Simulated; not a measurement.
The numbers below are computed, except where a source is named.
All-electron atom: Pt2+ in [Xe] 4f14 5d8.

Level of theory: Dirac Kohn-Sham, PBE, spin-unpolarised, spherical densities, finite nucleus; open shells fill j = l - 1/2 first; Fermi nuclear charge, rms radius 5.427 fm (a radial shooting solver on a logarithmic mesh with Libxc functionals).

Energy parts (hartree):
| part | energy |
|---|---|
| total | -18441.8514 |
| kinetic | 21086.5683 |
| electron-nucleus | -46301.7989 |
| Hartree | 7129.9252 |
| exchange-correlation | -356.5460 |

Orbitals (lengths in bohr, moments of r in powers of bohr; r(90%) holds 90 % of the orbital's charge):
\begin{tabular}{lrrr}
orbital & occ. & eigenvalue (hartree) & r(90%) \\ \hline
1s1/2 & 2 & -2877.216 & 0.0313 \\
2s1/2 & 2 & -505.7188 & 0.112 \\
2p1/2 & 2 & -484.8712 & 0.0984 \\
2p3/2 & 4 & -421.3371 & 0.110 \\
3s1/2 & 2 & -119.3635 & 0.275 \\
3p1/2 & 2 & -109.9731 & 0.266 \\
3p3/2 & 4 & -96.00702 & 0.288 \\
3d3/2 & 4 & -80.31977 & 0.261 \\
3d5/2 & 6 & -77.30935 & 0.267 \\
4s1/2 & 2 & -26.24606 & 0.596 \\
4p1/2 & 2 & -22.25581 & 0.607 \\
4p3/2 & 4 & -18.92991 & 0.656 \\
4d3/2 & 4 & -12.38267 & 0.690 \\
4d5/2 & 6 & -11.76410 & 0.706 \\
5s1/2 & 2 & -4.49213 & 1.36 \\
4f5/2 & 6 & -3.40240 & 0.827 \\
4f7/2 & 8 & -3.27546 & 0.839 \\
5p1/2 & 2 & -3.21817 & 1.50 \\
5p3/2 & 4 & -2.66708 & 1.64 \\
5d3/2 & 4 & -0.98012 & 2.35 \\
5d5/2 & 4 & -0.92503 & 2.44 \\
6s1/2 & 0 & -0.81132 & 3.61 \\
6p1/2 & 0 & -0.56612 & 4.36 \\
6p3/2 & 0 & -0.51201 & 4.70 \\
\end{tabular}

The highest occupied level is 5d5/2 at -25.171 eV. The electron density at the nucleus is 1.974e+06 e/bohr^3. The density falls to 0.001 e/bohr^3 at r = 3.56 bohr.

Run on one thread of a shared host, so times are rough (Intel(R) Xeon(R) Platinum 8259CL CPU @ 2.50GHz): 0.25 s of CPU time, 0.25 s wall, 15 iterations on 2299 mesh points.
